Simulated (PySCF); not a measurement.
One of the candidates below gave these computed data.

All candidates are C6H7FSi.

| technique | computed result |
| --- | --- |
| Rotational structure | rotational constants A, B, C: 2.035, 1.456, 1.014 GHz [GFN2-xTB] |
| Triplet | lowest triplet excitation (Tamm–Dancoff): 4.39 eV [TDA wB97X-D/def2-SVPD] |
| UV, first state | lowest singlet excitation: 5.91 eV (210 nm, f = 0.001) [TDDFT wB97X-D/def2-SVPD] |
| NMR, other nuclei | isotropic shieldings of nuclei other than C and H, by class: 258 (1 F), 385 (1 Si) ppm [GIAO PBE0/pcSseg-1] |
| Dipole | 2.09 D [wB97X-D/def2-SVPD] |
| Polarisability | 91.4 au [wB97X-D/def2-SVPD] |
| 1H NMR | chemical shifts (computed TMS as zero) by class: 6.17 (1 H), 5.34 (1 H), 2.20 (1 H), 1.97 (1 H), 1.38 (3 H) ppm [GIAO PBE0/pcSseg-1] |
| 13C NMR | chemical shifts (computed TMS as zero) by class: 171.8 (1 C), 141.2 (1 C), 107.9 (1 C), 85.1 (1 C), 22.8 (1 C), 20.0 (1 C) ppm [GIAO PBE0/pcSseg-1] |
| UV, strongest line | among the 8 lowest singlet transitions: S7 at 7.15 eV (173 nm, f = 0.114) [TDDFT wB97X-D/def2-SVPD] |

Gas-phase values; electronic properties from PySCF, density fitting. Levels stand in brackets. Isolated species at its GFN2-xTB geometry, gas phase. Each NMR value is the plain mean over a class of atoms that symmetry, rotation or inversion makes alike.

Problem. Which candidate is it?
A. `F[C@]1(C#C[SiH3])C=CC1`
B. `C#C[Si@@H]1C(F)=C[C@@H]1C`
C. `C=CC1=C[Si@H](F)C=C1`

Solution. B. It is `C#C[Si@@H]1C(F)=C[C@@H]1C`. Numbering: `[CH:1]#[C:2][Si@@H:3]1[C:4]([F:5])=[CH:6][C@@H:7]1[CH3:8]`. Its formula, C6H7FSi, gives 4 degrees of unsaturation: 1 ring and 3 π bonds in the structure found. 6 carbons fall into 6 classes; from least to most shielded: vinylic C–F carbon [C4] (171.8 ppm), alkene CH carbon [C6] (141.2 ppm), terminal alkyne carbon [C1] (107.9 ppm), alkyne carbon [C2] (85.1 ppm), ring sp3 carbon bound to silicon [C7] (22.8 ppm), methyl carbon [C8] (20.0 ppm). Hydrogen classes from least to most shielded: 1 H on an alkene CH carbon, C6 (6.17 ppm), 1 H on an SiH silicon, Si3 (5.34 ppm), 1 H on a terminal alkyne carbon, C1 (2.20 ppm), 1 H on an sp3 carbon bound to silicon, C7 (1.97 ppm), 3 H on a methyl carbon, C8 (1.38 ppm). The other shieldings belong to: 258 ppm, vinyl fluorine [F5]; 385 ppm, SiH silicon [Si3]. The optimised geometry has point group C1 and is an asymmetric top.

The others, at the same levels:
- `C=CC1=C[Si@H](F)C=C1` fails: its computed 13C shifts are 163.9 (1 C), 152.9 (1 C), 143.3 (1 C), 134.3 (1 C), 131.0 (1 C), 123.7 (1 C) ppm, 1H shifts are 7.56 (1 H), 6.88 (1 H), 6.10 (1 H), 5.83 (1 H), 5.69 (1 H), 5.64 (1 H), 5.48 (1 H) ppm and rotational constant A is 4.699 GHz (against 2.035 GHz).
- `F[C@]1(C#C[SiH3])C=CC1` fails: its computed 13C shifts are 151.5 (1 C), 148.6 (1 C), 113.9 (1 C), 89.0 (1 C), 88.6 (1 C), 49.5 (1 C) ppm, 1H shifts are 6.72 (1 H), 6.48 (1 H), 4.27 (3 H), 3.14 (1 H), 3.02 (1 H) ppm and rotational constant A is 3.966 GHz (against 2.035 GHz).

Each candidate is one conformer, not necessarily the lowest. The conformers computed, where there is a choice (atom-mapped SMILES and torsion angles):
- `[CH2:1]=[CH:2][C:3]1=[CH:4][Si@H:5]([F:6])[CH:7]=[CH:8]1`: C1–C2–C3–C4 179°

Cost: 6 timed runs behind this (inputs of 15 atoms) took 41 to 89 s of wall time each (median 55 s), on one thread of Arm Neoverse N1 or Intel Xeon Platinum 8259CL. Of these: PBE0/pcSseg-1 NMR shielding (3 runs), 41 to 50 s each; TDDFT wB97X-D/def2-SVPD, 60 s. Each time covers all that its run computed. The hosts were shared, so the times are rough.
